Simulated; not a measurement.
Results of a calculation; reference values are marked as such.
Ca4+, 16 electrons, occupied as [Ne] 3s2 3p4.

Code: a radial shooting solver on a logarithmic mesh with Libxc functionals. Model: Dirac Kohn-Sham, LDA (Slater exchange, Perdew-Zunger correlation), spin-unpolarised, spherical densities, finite nucleus; open shells fill j = l - 1/2 first; Fermi nuclear charge, rms radius 3.4776 fm.

Energy parts (eV):
part                      energy
total                 -18330.284
kinetic                18467.077
electron-nucleus      -42730.530
Hartree                 6822.812
exchange-correlation    -889.643

Orbitals (lengths in bohr, moments of r in powers of bohr; <r^-3> diverges for s and p1/2; r(max) is where P^2 peaks):
orbital	occ.	eigenvalue (eV)	<r^-3>	<r>	r(max)	<1/r>
1s1/2	2	-3997.365	-	0.07701	0.05039	19.70
2s1/2	2	-470.6737	-	0.3647	0.3005	4.050
2p1/2	2	-394.9050	-	0.3257	0.2448	3.984
2p3/2	4	-391.2085	184.8	0.3282	0.2468	3.942
3s1/2	2	-97.2882	-	1.097	0.9686	1.282
3p1/2	2	-77.7188	-	1.156	0.9990	1.184
3p3/2	2	-77.2480	23.66	1.162	1.004	1.176
3d3/2	0	-47.8329	2.028	1.291	1.016	0.9596
3d5/2	0	-47.7894	2.014	1.292	1.018	0.9583
4s1/2	0	-34.0980	-	2.561	2.408	0.5372
4p1/2	0	-28.4760	-	2.807	2.634	0.4901
4p3/2	0	-28.3685	5.400	2.817	2.644	0.4879
4f5/2	0	-15.5717	0.05519	3.635	3.132	0.3180
4f7/2	0	-15.5709	0.05516	3.636	3.133	0.3180

The highest occupied level is 3p3/2 at -77.248 eV. For comparison, the ionisation energy in NIST's Atomic Spectra Database is 84.3 eV (semi-empirical). In exact Kohn-Sham theory the highest level is minus the ionisation energy, but local and semilocal functionals leave it too shallow, through self-interaction and a potential that decays too fast; potentials with the right tail come closer.

Beside tabulated values, note that spin-unpolarised runs miss the spin-polarisation part of the exchange energy of open shells.

The calculation behind this needed 0.07 s of wall time on one thread (processor not recorded).
